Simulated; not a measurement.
Results of a calculation; reference values are marked as such.
Task: The mean radii <r> (bohr) of the occupied orbitals of an atom or ion are listed with their occupations. Code: a radial shooting solver on a logarithmic mesh with Libxc functionals. Model: Dirac Kohn-Sham, RPBE, spin-unpolarised, spherical densities, finite nucleus; Fermi nuclear charge, rms radius of each element as measured or else 0.836 A^(1/3) + 0.57 fm.

orbital  occ.       <r>
1s1/2       2  0.008826
2s1/2       2   0.03612
2p1/2       2   0.02738
2p3/2       4   0.04195
3s1/2       2   0.09677
3p1/2       2   0.08867
3p3/2       4    0.1147
3d3/2       4   0.09740
3d5/2       6    0.1042
4s1/2       2    0.2079
4p1/2       2    0.2025
4p3/2       4    0.2492
4d3/2       4    0.2400
4d5/2       6    0.2518
4f5/2       6    0.2306
4f7/2       8    0.2361
5s1/2       2    0.4078
5p1/2       2    0.4113
5p3/2       4    0.4998
5d3/2       4    0.5221
5d5/2       6    0.5467
6s1/2       2    0.8061
6p1/2       2    0.8452
5f5/2       6    0.6061
5f7/2       8    0.6202
6p3/2       4     1.056
6d3/2       4     1.262
6d5/2       6     1.344
7s1/2       2     1.808
7p1/2       2     2.089
7p3/2       4     2.977

Name the element and its charge. Open shells, if any, fill j = l - 1/2 first.

Result: Z = 118, oganesson, charge 0: Og in [Rn] 5f14 6d10 7s2 7p6. The 1s radius gives Z: for a bare nucleus <r> = (2 gamma + 1)/(2Z) with gamma = sqrt(1 - (Z/c)^2), 0.008546 bohr for Z = 118, and screening makes it slightly larger (0.008826 here). The occupations add up to 118, and the charge is Z minus that.

The run behind this took 0.3 s of wall time on one thread (processor not recorded).
